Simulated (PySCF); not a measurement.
**Multinuclear NMR of C6H5NP2**

Geometry:
```csv
atom,x (Å),y (Å),z (Å)
C1,-1.649,0.926,0.037
C2,-0.250,0.381,0.076
C3,0.777,1.214,0.473
P4,2.477,0.888,0.620
C5,2.595,-0.769,0.144
P6,1.401,-1.904,-0.365
C7,-0.075,-0.960,-0.297
C8,-1.218,-1.694,-0.683
N9,-2.136,-2.304,-1.002
H10,-1.670,1.976,0.319
H11,-2.290,0.366,0.718
H12,-2.069,0.821,-0.963
H13,0.502,2.230,0.734
H14,3.604,-1.172,0.168
```

Calculated, not measured (PySCF 2.14.0 with density-fitted response routines): PBE0/pcSseg-1 with gauge-including orbitals, structure optimised with GFN2-xTB. Equivalent nuclei averaged, no relativistic terms, one conformer, in vacuum.

Q: Predict the 31P NMR data.

A: 
```csv
atoms,environment,σ (ppm),δ (ppm)
P6,"phosphorus bonded to 2 C, in a 6-membered ring",23.1,251.0
P4,"phosphorus bonded to 2 C, in a 6-membered ring",32.4,243.2
```

Shieldings were converted by a linear fit to measured shifts: 31P: δ = 270.09 − 0.828σ (rms 18.1 ppm, 64 shifts vs H3PO4, solution or neat liquid). Occasional misses reach two or three times the rms, and more in compound classes unlike the fitted ones.

On a 300 MHz spectrometer 31P resonates near 121.4 MHz, so 1 ppm is 121.4 Hz.

Q: Predict the 15N NMR data.

A: 
```csv
atoms,environment,σ (ppm),δ (ppm)
N9,nitrile nitrogen,-74.8,-79.1
```

Shieldings were converted by a linear fit to measured shifts: 15N (scatter 6.3 ppm rms vs CH3NO2, solution or neat liquid). A few per cent of atoms miss by over 2 rms, more outside the fitted compound classes.

On a 300 MHz spectrometer 15N resonates near 30.4 MHz, so 1 ppm is 30.4 Hz.

The PBE0/pcSseg-1 NMR shielding run behind this (14 atoms in its input) took 76 s on one thread of Arm Neoverse N1, with a peak memory of 0.84 GiB. The host was shared, so the time is rough.
